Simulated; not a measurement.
C2H3NSe can be A, `NC#C[SeH]`, or B, `N#CC[SeH]`.

Calculated with an electronic-structure code (gas phase, PBE0-D4/def2-TZVP geometries, no zero-point term in ΔE). CBS: MP2 limit from def2 TZ/QZ plus the TZ coupled-cluster correction, frozen cores. DFT in def2-TZVPP. B3LYP here is the variant with VWN-RPA as its local correlation; programs differ in this. For Se outer-core shells are correlated without core-valence functions, which leaves a few kJ/mol of doubt a bond. Scalar relativity is left out up to krypton. Each species was taken in one conformer, which may not be the lowest.

(1) Which is lower in electronic energy at CCSD(T)/CBS, and by how much? (An estimate is asked.)

(2) Give E(B) − E(A) in kJ/mol with CCSD(T)/def2-SVP, BLYP-D4, B3LYP, B3LYP-D4, ωB97M-V, PBE0-D4, LDA (SPW92). (Best estimate.)

(3) Does the order hold for the free energy at 298.15 K (harmonic terms from PBE0-D4)? (An estimate is asked.)

Largest T1 diagnostic: 0.012.

## Answers

(1) Computed: B, by 146.4 kJ/mol.

(2) The program gave: CCSD(T)/def2-SVP -160.0, BLYP-D4 -135.7, B3LYP -132.4, B3LYP-D4 -134.6, ωB97M-V -140.5, PBE0-D4 -127.0, LDA (SPW92) -98.8. None reverses the order clearly.

(3) Computed: Yes: G(B) − G(A) = -146.9 kJ/mol, for one conformer each.

Leaving LDA and LC-ωPBE aside and taking each functional with its dispersion term where it has one, the values, not all of them listed here, spread over 18.7 kJ/mol, from ωB97X-V to PBE-D4. LDA lies +24.5 kJ/mol from PBE without D4. From BLYP to BHLYP (50 % exact exchange), in def2-TZVPP and without D4, E(B) − E(A) moves by −3.9 kJ/mol.

Wall times of runs on species here (7 atoms): BLYP-D4/def2-TZVPP single point (2 runs), 1.8 to 2 s each; PBE0-D4/def2-TZVPP single point (2 runs), 2.9 to 4.4 s each; B97M-V/def2-TZVPP single point (2 runs), 6.5 to 11 s each; PBE0-D4/def2-TZVP vibrational analysis (2 runs), 81 to 93 s each. They ran on 2 threads of AMD EPYC 7B13 or Arm Neoverse V2. The hosts were shared, so the times are rough. The program was a development build.
